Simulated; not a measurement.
The numbers below are computed, except where a source is named.
Neutral astatine, configuration [Hg] 6p5.

Code: a radial shooting solver on a logarithmic mesh with Libxc functionals. Model: Dirac Kohn-Sham, PBE, spin-unpolarised, spherical densities, finite nucleus; open shells are shared between the two j in proportion to 2j + 1; Fermi nuclear charge, rms radius 5.5391 fm.

Energy parts (hartree):
total: -22919.5315
kinetic: 27020.6286
electron-nucleus: -58283.3739
Hartree: 8758.7936
exchange-correlation: -415.5798

Orbitals (lengths in bohr, moments of r in powers of bohr; r(90%) holds 90 % of the orbital's charge):
orbital     occ.  eigenvalue (hartree)       <r^4>  r(90%)   <1/r>      <r^2>  small-component weight
1s1/2          2             -3515.848   2.957e-07  0.0281   107.1  0.0003254                1.06e-01
2s1/2          2             -636.8288  0.00004170   0.100   26.67   0.004856                2.46e-02
2p1/2          2             -612.7462  0.00002434  0.0872   26.64   0.003395                2.48e-02
2p3/2          4             -517.2092  0.00004102  0.0995   20.80   0.004571                2.15e-02
3s1/2          2             -155.3516    0.001496   0.244   9.767    0.03142                8.34e-03
3p1/2          2             -144.3669    0.001286   0.235   9.680    0.02844                8.30e-03
3p3/2          4             -122.8305    0.001886   0.259   8.149    0.03470                7.36e-03
3d3/2          4             -104.8272    0.001222   0.233   8.051    0.02633                7.25e-03
3d5/2          6             -100.2979    0.001368   0.239   7.719    0.02801                7.00e-03
4s1/2          2             -36.57824     0.03197   0.521   4.162     0.1490                2.92e-03
4p1/2          2             -31.74369     0.03331   0.527   4.054     0.1503                2.82e-03
4p3/2          4             -26.36573     0.04774   0.576   3.526     0.1803                2.46e-03
4d3/2          4             -18.50024     0.05336   0.595   3.334     0.1847                2.26e-03
4d5/2          6             -17.49721     0.05925   0.610   3.218     0.1948                2.17e-03
4f5/2          6              -7.24880     0.07888   0.653   2.906     0.2044                1.81e-03
4f7/2          8              -7.01016     0.08333   0.662   2.861     0.2102                1.78e-03
5s1/2          2              -6.81835      0.6939    1.12   1.769     0.6980                8.35e-04
5p1/2          2              -5.08966      0.8977    1.20   1.651     0.7845                7.46e-04
5p3/2          4              -3.99480       1.333    1.32   1.458     0.9538                6.29e-04
5d3/2          4              -1.53283       3.155    1.64   1.196      1.396                4.41e-04
5d5/2          6              -1.38906       3.634    1.70   1.153      1.494                4.15e-04
6s1/2          2              -0.70601       28.49    2.84  0.6640      4.328                1.50e-04
6p1/2    1.66667              -0.32537       68.99    3.54  0.5430      6.468                9.93e-05
6p3/2    3.33333              -0.21655       130.8    4.15  0.4625      8.772                7.24e-05

The highest occupied level is 6p3/2 at -5.893 eV. Summed over all electrons, <r^2> = 76.71 bohr^2, which gives a Langevin (diamagnetic) susceptibility term of -60.8 x 10^-6 cm^3/mol.

Time and hardware: the calculation behind this took 0.17 s of wall time on one thread of AMD EPYC 7R43. The host was shared with other jobs, which can slow a run.
